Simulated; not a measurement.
Values are calculated unless marked as measured or tabulated.
Am III, configuration [Rn] 5f6 6d1 (not the ground configuration).

Level of theory: scalar-relativistic Kohn-Sham, PBEsol, spin-unpolarised, spherical densities, finite nucleus; Fermi nuclear charge, rms radius 5.9048 fm (a radial shooting solver on a logarithmic mesh with Libxc functionals).

Energy parts (hartree):
| part | energy |
|---|---|
| total | -30358.0359 |
| kinetic | 36142.6910 |
| electron-nucleus | -77202.1131 |
| Hartree | 11193.8088 |
| exchange-correlation | -492.4226 |

Orbitals (lengths in bohr, moments of r in powers of bohr; <r^-3> diverges for s and p1/2; r(max) is where P^2 peaks; r(90%) holds 90 % of the orbital's charge):
| orbital | occ. | eigenvalue (hartree) | <r^-3> | r(90%) | r(max) | <1/r> |
|---|---|---|---|---|---|---|
| 1s | 2 | -4607.564 | - | 0.0242 | 0.007666 | 129.9 |
| 2s | 2 | -872.8486 | - | 0.0854 | 0.04597 | 30.66 |
| 2p | 6 | -717.5314 | 54480 | 0.0840 | 0.03962 | 25.17 |
| 3s | 2 | -223.1503 | - | 0.207 | 0.1304 | 11.27 |
| 3p | 6 | -180.3469 | 13380 | 0.218 | 0.1339 | 9.736 |
| 3d | 10 | -144.8823 | 1444 | 0.206 | 0.1096 | 8.999 |
| 4s | 2 | -58.37849 | - | 0.435 | 0.2897 | 4.931 |
| 4p | 6 | -44.40562 | 3580 | 0.475 | 0.3111 | 4.304 |
| 4d | 10 | -30.93218 | 354.3 | 0.503 | 0.3139 | 3.887 |
| 4f | 14 | -16.88106 | 80.32 | 0.515 | 0.2707 | 3.548 |
| 5s | 2 | -13.62836 | - | 0.882 | 0.5966 | 2.251 |
| 5p | 6 | -9.22764 | 882.0 | 1.00 | 0.6643 | 1.934 |
| 5d | 10 | -4.75250 | 72.17 | 1.19 | 0.7463 | 1.614 |
| 5f | 6 | -0.72343 | 7.808 | 2.03 | 0.9473 | 1.056 |
| 6s | 2 | -2.48683 | - | 1.95 | 1.259 | 0.9627 |
| 6p | 6 | -1.43488 | 141.0 | 2.45 | 1.511 | 0.7595 |
| 6d | 1 | -0.53124 | 5.699 | 3.94 | 2.154 | 0.4826 |

The highest occupied level is 6d at -14.456 eV. The electron density at the nucleus is 8.74e+06 e/bohr^3 (large components only).

Cost: the run behind this needed 0.19 s of wall time on one thread (processor not recorded).
